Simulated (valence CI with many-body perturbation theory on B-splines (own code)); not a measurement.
**Lr31+: M1 decay**

Calculated by valence CI with perturbative core correlation (CI+MBPT): four valence electrons over a frozen Dirac-Fock core [Xe] 4f14, a basis of 9 s, 9 p, 10 d, 8 f, 5 g, 3 h, 1 i functions for each j, with the one-electron correlation potential Σ1 (screened to all orders), the two-electron term Σ2, the three-electron term Σ3, Breit, model QED; selected single and double excitations, second order for the rest (own B-spline code, finite nucleus).

The last digits are not significant, and no measured levels were compared; by estimate large intervals hold to a few tenths of a per cent, small ones and those within an open d or f shell to about a per cent. The list stops below the first excitations out of the core. Only levels of the ground parity were solved; by the run's estimate the other parity begins above the list, which can be wrong where configurations are misplaced.

Lines 1 to 50 of 114 in falling wavelength, among levels below 106.69 eV, chosen from the decays that carry over 1 % of a level's rate. Wavelengths and rates use the calculated energies. S is in atomic units (e²a₀⁴ for E2 and M2, e²a₀⁶ for E3), for M1 in squared Bohr magnetons. Weak lines are less certain than strong ones. Lines between different terms over intervals too small for the method are left out, as are lines whose strength nearly cancels. The highest levels of a list are the least certain.

Levels are named by their leading jj configuration (3d3/2^4 stands for four electrons in 3d with j = 3/2), which in mixed levels can hold well under half, so a name can repeat and another be missing. Letters in brackets count levels of one name in rising energy.

```csv
λ vac (Å),Upper,Lower,Type,A (s⁻¹),S (a.u.)
14350,(5d3/2^3 5d5/2) J=3,(5d3/2^3 5d5/2) J=2,M1,3.58e+00,2.75e+00
11550,(5d3/2^2 5d5/2^2) J=6,(5d3/2^2 5d5/2^2) J=5,M1,4.40e+00,3.27e+00
8415,(5d3/2^3 5d5/2) J=3,(5d3/2^3 5d5/2) J=4,M1,1.27e+01,1.96e+00
2937,(5d3/2^3 5d5/2) J=2,(5d3/2^3 5d5/2) J=1,M1,5.12e+02,2.41e+00
2696,(5d3/2^2 5d5/2^2) J=2 [d],(5d3/2^2 5d5/2^2) J=2 [c],M1,4.06e+02,1.47e+00
2345,(5d3/2^2 5d5/2^2) J=2 [b],(5d3/2^2 5d5/2^2) J=2 [a],M1,3.58e+02,8.55e-01
1544,(5d3/2^2 5d5/2^2) J=2 [d],(5d3/2^2 5d5/2^2) J=2 [b],M1,2.47e+02,1.69e-01
1386,(5d3/2^2 5d5/2^2) J=4 [c],(5d3/2^2 5d5/2^2) J=4 [a],M1,5.64e+02,5.01e-01
1291,(5d3/2^2 5d5/2^2) J=2 [d],(5d3/2^2 5d5/2^2) J=1,M1,1.13e+02,4.53e-02
1033,(5d3/2^2 5d5/2^2) J=2 [d],(5d3/2^2 5d5/2^2) J=3 [a],M1,4.42e+02,9.03e-02
882.3,(5d3/2^2 5d5/2^2) J=0 [b],(5d3/2^2 5d5/2^2) J=1,M1,7.24e+03,1.84e-01
858.1,(5d3/2 5d5/2^3) J=3 [a],(5d3/2^2 5d5/2^2) J=4 [c],M1,3.40e+03,5.58e-01
835.1,(5d3/2 5d5/2^3) J=1 [b],(5d3/2^2 5d5/2^2) J=0 [b],M1,1.21e+04,7.81e-01
824.6,(5d3/2 5d5/2^3) J=2 [a],(5d3/2^2 5d5/2^2) J=2 [d],M1,2.76e+03,2.86e-01
792.1,(5d3/2 5d5/2^3) J=3 [b],(5d3/2^2 5d5/2^2) J=2 [d],M1,4.41e+03,5.69e-01
789.1,(5d3/2 5d5/2^3) J=3 [a],(5d3/2^2 5d5/2^2) J=2 [c],M1,2.80e+03,3.58e-01
713.7,(5d5/2^4) J=4,(5d3/2 5d5/2^3) J=3 [c],M1,4.94e+03,6.00e-01
688.9,(5d3/2^2 5d5/2^2) J=2 [a],(5d3/2^3 5d5/2) J=3,M1,2.94e+03,1.78e-01
657.3,(5d3/2^2 5d5/2^2) J=2 [a],(5d3/2^3 5d5/2) J=2,M1,3.02e+04,1.59e+00
652.9,(5d3/2 5d5/2^3) J=3 [b],(5d3/2^2 5d5/2^2) J=4 [c],M1,1.61e+03,1.17e-01
651.4,(5d3/2^2 5d5/2^2) J=4 [a],(5d3/2^3 5d5/2) J=3,M1,1.18e+04,1.08e+00
647.7,(5d3/2 5d5/2^3) J=3 [a],(5d3/2^2 5d5/2^2) J=2 [b],M1,3.99e+03,2.81e-01
642.5,(5d3/2 5d5/2^3) J=1 [b],(5d3/2^2 5d5/2^2) J=2 [d],M1,3.28e+04,9.68e-01
642.2,(5d3/2^2 5d5/2^2) J=3 [a],(5d3/2^3 5d5/2) J=3,M1,6.45e+04,4.43e+00
639.3,(5d3/2 5d5/2^3) J=3 [a],(5d3/2^2 5d5/2^2) J=4 [b],M1,9.60e+03,6.51e-01
636.4,(5d3/2 5d5/2^3) J=3 [c],(5d3/2^2 5d5/2^2) J=2 [d],M1,1.17e+04,7.84e-01
632.7,(5d3/2 5d5/2^3) J=4 [a],(5d3/2^2 5d5/2^2) J=3 [b],M1,2.55e+03,2.15e-01
631.4,(5d3/2 5d5/2^3) J=2 [a],(5d3/2^2 5d5/2^2) J=2 [c],M1,7.45e+03,3.48e-01
626.8,(5d5/2^4) J=2,(5d3/2 5d5/2^3) J=3 [c],M1,1.65e+04,7.52e-01
614.7,(5d3/2^2 5d5/2^2) J=3 [a],(5d3/2^3 5d5/2) J=2,M1,4.61e+04,2.78e+00
612.2,(5d3/2 5d5/2^3) J=3 [b],(5d3/2^2 5d5/2^2) J=2 [c],M1,2.76e+03,1.64e-01
605.2,(5d3/2 5d5/2^3) J=1 [a],(5d3/2^2 5d5/2^2) J=2 [b],M1,9.78e+03,2.41e-01
604.6,(5d3/2^2 5d5/2^2) J=4 [a],(5d3/2^3 5d5/2) J=4,M1,1.00e+05,7.38e+00
602.8,(5d3/2^3 5d5/2) J=1,(5d3/2^4) J=0,M1,1.11e+05,2.69e+00
602.2,(5d3/2 5d5/2^3) J=2 [b],(5d3/2^2 5d5/2^2) J=2 [d],M1,5.83e+03,2.36e-01
584.9,(5d5/2^4) J=4,(5d3/2 5d5/2^3) J=3 [b],M1,1.54e+04,1.03e+00
580.0,(5d3/2 5d5/2^3) J=5,(5d3/2^2 5d5/2^2) J=4 [b],M1,4.83e+04,3.85e+00
575.2,(5d3/2 5d5/2^3) J=4 [a],(5d3/2^2 5d5/2^2) J=5,M1,1.03e+04,6.55e-01
562.0,(5d3/2 5d5/2^3) J=1 [a],(5d3/2^2 5d5/2^2) J=1,M1,6.17e+04,1.22e+00
560.6,(5d3/2^2 5d5/2^2) J=5,(5d3/2^3 5d5/2) J=4,M1,5.57e+04,4.00e+00
549.2,(5d3/2^2 5d5/2^2) J=1,(5d3/2^3 5d5/2) J=2,M1,1.05e+05,1.94e+00
548.5,(5d3/2^2 5d5/2^2) J=3 [b],(5d3/2^3 5d5/2) J=3,M1,1.57e+04,6.73e-01
546.4,(5d3/2 5d5/2^3) J=5,(5d3/2^2 5d5/2^2) J=6,M1,2.48e+04,1.65e+00
543.4,(5d3/2 5d5/2^3) J=3 [c],(5d3/2^2 5d5/2^2) J=4 [c],M1,6.03e+04,2.51e+00
541.6,(5d3/2 5d5/2^3) J=4 [a],(5d3/2^2 5d5/2^2) J=3 [a],M1,5.51e+04,2.92e+00
538.4,(5d3/2 5d5/2^3) J=6,(5d3/2^2 5d5/2^2) J=6,M1,4.98e+04,3.74e+00
538.3,(5d3/2^2 5d5/2^2) J=4 [b],(5d3/2^3 5d5/2) J=3,M1,2.25e+04,1.17e+00
537.5,(5d3/2 5d5/2^3) J=2 [a],(5d3/2^2 5d5/2^2) J=2 [b],M1,5.38e+04,1.55e+00
537.1,(5d3/2^2 5d5/2^2) J=2 [a],(5d3/2^3 5d5/2) J=1,M1,1.57e+05,4.50e+00
536.8,(5d3/2^2 5d5/2^2) J=0 [a],(5d3/2^3 5d5/2) J=1,M1,2.62e+05,1.50e+00
```

Timing: the calculation behind this took 4.5 min (wall time) on one thread of Intel Xeon Platinum 8259CL (Skylake/Cascade Lake). The host was shared with other jobs.
